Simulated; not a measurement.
Molecule: stibine, SbH3, net charge 0, singlet state. SMILES: [SbH3]

Atoms: Sb1, H2, H3, H4. Bonds: Sb1-H2, Sb1-H3, Sb1-H4.

Optimised bond lengths (Å) and angles (degrees) at several levels: PBE0/def2-TZVP with the program; wB97X-V/def2-TZVP with the program; MP2/def2-TZVP with the program.

```
coordinate  PBE0/def2-TZVP  wB97X-V/def2-TZVP  MP2/def2-TZVP
----------  --------------  -----------------  -------------
Sb1-H2               1.708              1.699     (withheld)
H2-Sb1-H3             91.4               92.1     (withheld)
```

Q: Fill in the missing entries.

A: 
- Sb1-H2, MP2/def2-TZVP: 1.702
- H2-Sb1-H3, MP2/def2-TZVP: 92.2
